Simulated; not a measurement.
`C=CN1C=C1` and `[GeH3][N]1C=C1` differ in one atom or group.

PBE0-D4/def2-TZVP geometries, multiplicity 1. Each molecule was computed in one conformer, which needn't be the lowest.

Scalar relativity is left out up to krypton.

```
                                                                                  property  `C=CN1C=C1`
                                                         HOMO energy (PBE/def2-TZVPP) / eV        -4.86
                                                         LUMO energy (PBE/def2-TZVPP) / eV        -1.54
                                            zero-point energy (PBE0-D4/def2-TZVP) / kJ/mol        200.5
                                                       HOMO energy (B3LYP/def2-TZVPP) / eV        -5.86
ideal-gas entropy at 298 K and 1 bar (rigid rotor, harmonic PBE0-D4/def2-TZVP) / J/(mol·K)          302
                                                       HOMO–LUMO gap (PBE/def2-TZVPP) / eV         3.32
```

**Question.** What does the change do to each property? (Best estimate.)

**Answer.** The program gave:
```
                                                                                  property  `[GeH3][N]1C=C1`  shift
                                                         HOMO energy (PBE/def2-TZVPP) / eV             -4.43   0.43
                                                         LUMO energy (PBE/def2-TZVPP) / eV             -1.57  -0.03
                                            zero-point energy (PBE0-D4/def2-TZVP) / kJ/mol             147.1  -53.4
                                                       HOMO energy (B3LYP/def2-TZVPP) / eV             -5.40   0.46
ideal-gas entropy at 298 K and 1 bar (rigid rotor, harmonic PBE0-D4/def2-TZVP) / J/(mol·K)               322     20
                                                       HOMO–LUMO gap (PBE/def2-TZVPP) / eV              2.87  -0.45
```

The zero-point energy changes by -53.4 kJ/mol with -3 modes.

B3LYP here is the variant with VWN-RPA as its local correlation; programs differ in this.

Positive LUMOs are unbound, so they and the gaps depend on the basis.

Wall-clock times of runs on species here (9 to 10 atoms): PBE0-D4/def2-TZVPP single point (2 runs), 3.1 to 4 s each; PBE0-D4/def2-TZVP relaxation (2 runs), 22 to 61 s each; PBE0-D4/def2-TZVP vibrational analysis (2 runs), 2.4 to 3.2 min each. They ran on 2 threads of Arm Neoverse V1 or Arm Neoverse V2. The hosts were shared, and the program was a development build.
